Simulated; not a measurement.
The same path of C2H9NOSi2 (15 atoms, charge 0, multiplicity 1) was run twice with different band settings. The coordinate that changes most is the dihedral Si4–N5–Si6–H15.

The calculation used an electronic-structure code, RKS PBE-D4/STO-3G.

Relaxed end points:

```xyz
15
Properties=species:S:1:pos:R:3
C -2.096 0.885 1.344
C -0.830 0.469 1.084
O 0.327 1.217 1.439
Si -0.400 -1.141 0.178
N 0.369 -0.906 -1.379
Si 1.991 -0.241 -1.548
H -2.968 0.283 1.052
H -2.309 1.833 1.865
H -0.073 2.059 1.900
H -1.655 -1.857 -0.011
H 0.529 -1.895 1.011
H -0.293 -0.555 -2.112
H 2.834 -0.887 -0.553
H 2.479 -0.521 -2.892
H 2.072 1.208 -1.348
```

```xyz
15
Properties=species:S:1:pos:R:3
C -2.153 0.924 1.230
C -0.863 0.554 1.018
O 0.246 1.409 1.271
Si -0.335 -1.129 0.319
N 0.427 -1.044 -1.256
Si 2.013 -0.323 -1.510
H -2.987 0.240 1.019
H -2.422 1.916 1.629
H -0.205 2.276 1.624
H -1.545 -1.934 0.224
H 0.631 -1.717 1.238
H -0.249 -0.828 -2.027
H 2.520 -0.742 -2.811
H 2.017 1.142 -1.494
H 2.884 -0.794 -0.445
```

Common settings: spring 5.0 eV/Å²; optimiser quadratic models (default); start path through a guess of the saddle point; force threshold 0.05 eV/Å; end points relaxed.

| run | movable images | climbing image | iteration limit |
| --- | --- | --- | --- |
| 1 | 9 | yes | 34 |
| 2 | 6 | no | 60 |

(1) What does each run give, and how far can it be trusted?

## Answers

(1) Run 1: converged after 16 iterations, highest image 0.047 eV above the first end. A vibrational analysis at the climbing image gives one clearly imaginary mode, 97i cm⁻¹: a first-order saddle point.
Run 2: converged after 10 iterations, highest image 0.048 eV above the first end. No image climbed, so the highest image needn't sit at the top of the path.
Limits of this set-up: minimal basis.

Wall times: PBE-D4/STO-3G relaxation (2 runs, 15 atoms), 1.9 to 2.2 min each; PBE-D4/STO-3G vibrational analysis, 6.2 min; PBE-D4/STO-3G path search (2 runs, 15 atoms), 6.5 to 13 min each. They ran on one thread of Arm Neoverse N1. Launch command: `dft run input.yaml --threads 1 --pin off --max-ram 2048MiB --backend cpu --events-out ev --progress --plain --runs-dir out`. This isn't a like-for-like benchmark. The hosts were shared with other jobs. The program was a development build.
